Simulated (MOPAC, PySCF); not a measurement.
H3GaS3, SMILES `[SH][Ga]([SH])[SH]`, neutral singlet in the gas phase. 

Cartesian coordinates (Å):
SMILES: [SH][Ga]([SH])[SH]
```xyz
7

S     -1.3326    -1.7337    -0.3270
Ga     0.0000     0.0000     0.0001
S      2.0272     0.0180    -0.8823
S     -0.6946     1.7155     1.2096
H     -0.4378    -2.4016    -1.0760
H      2.3383     1.2264    -0.3818
H     -1.9006     1.1752     1.4573
```
Charge 0, spin multiplicity 1.

All levels are single points at this geometry (B3LYP-D3(BJ)/def2-TZVP); Pople sets use spherical d functions. Orbital energies aren't observables, and empty levels follow the basis.

AM1 in MOPAC gives dipole (D) = 0.00.

Problem. Estimate the dipole (D) from each of these levels: ωB97X-D3(BJ)/def2-TZVP in PySCF; B3LYP/3-21G in PySCF; B3LYP/6-311+G** (LANL2DZ on Ga) in PySCF; B3LYP/6-31G* in PySCF; BP86/6-31G* in PySCF; M06-2X/6-31G* in PySCF; HF/6-31G* in PySCF; HF/STO-3G in PySCF.

Solution. 
```tsv
level	dipole (D)
ωB97X-D3(BJ)/def2-TZVP in PySCF	0.00
B3LYP/3-21G in PySCF	0.00
B3LYP/6-311+G** (LANL2DZ on Ga) in PySCF	0.00
B3LYP/6-31G* in PySCF	0.00
BP86/6-31G* in PySCF	0.00
M06-2X/6-31G* in PySCF	0.00
HF/6-31G* in PySCF	0.00
HF/STO-3G in PySCF	0.00
```
